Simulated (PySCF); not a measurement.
## Vertical excitation energies

Species: fac-Mo(ttcn)(CO)3, C9H12MoO3S3 (singlet state).
Cartesian coordinates in Å at the PBE0-D3(BJ)/def2-SVP level; atoms count from 1:
```xyz
28
C9H12MoO3S3 angstrom
Mo    -0.999   -1.007   -0.992
S     -0.874    1.485   -0.870
C      0.848    1.816   -1.392
C      1.900    0.931   -0.758
S      1.490   -0.864   -0.858
C      1.822   -1.374    0.867
C      0.926   -0.748    1.915
S     -0.867   -0.862    1.497
C     -1.392    0.860    1.817
C     -0.766    1.908    0.922
H      0.809    1.666   -2.481
H      1.077    2.878   -1.208
H      2.053    1.191    0.300
H      2.863    1.078   -1.269
H      1.688   -2.466    0.833
H      2.880   -1.176    1.098
H      1.176    0.311    2.072
H      1.071   -1.262    2.878
H     -2.483    0.817    1.673
H     -1.206    1.098    2.877
H      0.293    2.065    1.175
H     -1.280    2.871    1.064
C     -1.035   -1.016   -2.954
O     -1.053   -1.021   -4.111
C     -2.960   -1.046   -0.994
O     -4.118   -1.062   -0.994
C     -0.998   -2.969   -1.020
O     -0.996   -4.126   -1.032
```

Method: PySCF 2.14.0, density-fitted response routines, TDDFT CAM-B3LYP/def2-SVPD, vertical, gas phase, core orbitals frozen in the response, def2 core potentials past Kr. Spin–orbit coupling is left out.

Question: What does the calculation give for the low-lying excited states?

Answer: 

```csv
state,λ (nm),E (eV),f,symmetry,"main configurations (H = HOMO, L = LUMO)"
S1,348.5,3.56,0.0008,–,"H→L+1/L+2 (≥51%), H-2/H-1→L+1/L+2 (≥19%)"
S2,348.2,3.56,0.0008,–,"H→L+1/L+2 (≥51%), H-2/H-1→L+1/L+2 (≥19%)"
S3,345.5,3.59,0.0006,–,H-2/H-1→L+1/L+2 (≥54%)
S4,327.7,3.78,0.030,A,H-2/H-1→L+1/L+2 (≥49%)
S5,314.9,3.94,0.020,E,"H-2/H-1→L+1/L+2 (≥45%), H→L+1/L+2 (≥23%)"
S6,314.7,3.94,0.020,E,"H-2/H-1→L+1/L+2 (≥45%), H→L+1/L+2 (≥23%)"
S7,286.6,4.33,0.0021,A,"H→L (53%), H→L+8 (20%), H→L+3 (14%)"
S8,280.6,4.42,0.0055,E,"H-2/H-1→L (≥60%), H-2/H-1→L+8 (≥12%)"
S9,280.5,4.42,0.0055,E,"H-2/H-1→L (≥59%), H-2/H-1→L+8 (≥12%)"
```

Triplets (Tamm–Dancoff): T1 3.30 eV, H→L+1/L+2 (≥34%), H-2/H-1→L+1/L+2 (≥25%); T2 3.30 eV, H→L+1/L+2 (≥33%), H-2/H-1→L+1/L+2 (≥26%); T3 3.37 eV, H-2/H-1→L+1/L+2 (≥54%).

The lowest singlet level (S1/S2) comes at 348 nm (343 kJ/mol) in the ultraviolet; it is very weak. The most intense listed level is S5/S6 at 3.94 eV (315 nm, f = 0.041 summed), 0.38 eV above S1. S1/S2, S5/S6 and S8/S9 lie within about 0.01 eV of each other in each set; the point group C3 has degenerate representations, and within a degenerate level the listed configurations can mix freely. Löwdin shares by element: HOMO molybdenum 51%, carbon 20% or more (atoms not listed hold the other 29%); LUMO sulfur 31%, hydrogen 7% or more (atoms not listed hold the other 63%). Orbital energies (eV): HOMO-3 -9.29, HOMO-2 -6.41, HOMO-1 -6.41, HOMO -6.34, LUMO 0.09, LUMO+1 0.44, LUMO+2 0.45. The listed states span 0.86 eV, and the widest gap between neighbours is 0.39 eV (S6 to S7). Weighted by f, the mean energy of these states is 3.95 eV. No computed singlet lies in the visible range (380 to 750 nm); the lowest, at 348 nm, stands 0.30 eV above its violet end (3.26 eV). Symmetry labels in C3 follow from the direction of the transition dipole and are given only for states with f of 0.002 or more. Orbitals of the list HOMO-3 to LUMO+2 that lie within 0.01 eV of each other are written together with a slash and their weights summed (≥ marks a lower bound); for degenerate orbitals outside that list single weights are arbitrary. The window holds the lowest 10 singlets. The highest level found (4.68 eV, f 0.015 so far) is left out, since the window may have cut off a degenerate partner.

Hardware: AMD EPYC 9R45, 2 threads, shared host with 96 logical CPUs at a one-minute load of 19. Cost: 3.4 min wall, 7.6 min CPU (grids of density and orbitals included), 4.8 GiB resident at most.
